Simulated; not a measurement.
Values are calculated unless marked as measured or tabulated.
Polarisability of the neptunium ion Np+, [Rn] 5f4 6d1 7s1, at imaginary frequency. Code: a radial shooting solver on a logarithmic mesh with Libxc functionals. Model: scalar-relativistic Kohn-Sham, LB94 model potential, spin-polarised, spherical densities, finite nucleus; open shells are filled with parallel spins first (spin-orbit coupling, left out, can overturn this in heavy ions); Fermi nuclear charge, rms radius 5.7436 fm. Response by self-consistent Sternheimer equations with the Hartree and adiabatic LDA kernel, the relativistic mass of each level held fixed and spin-orbit coupling left out.

w (hartree)  alpha1(iw) (bohr^3)
0.00266                    54.44
0.0143                     54.17
0.0360                     52.70
0.0697                     48.59
0.118                      41.08
0.186                      31.63
0.280                      22.85
0.413                      16.12
0.605                      11.27
0.892                      7.667
1.35                       4.881
2.12                       2.785
3.59                       1.357
6.94                      0.5050
17.5                      0.1132

Static values: alpha1 = 54.45 bohr^3 (8.069 angstrom^3; uncoupled 87.81).

The calculation behind this needed 5.4 s (wall time) on one thread (processor not recorded).
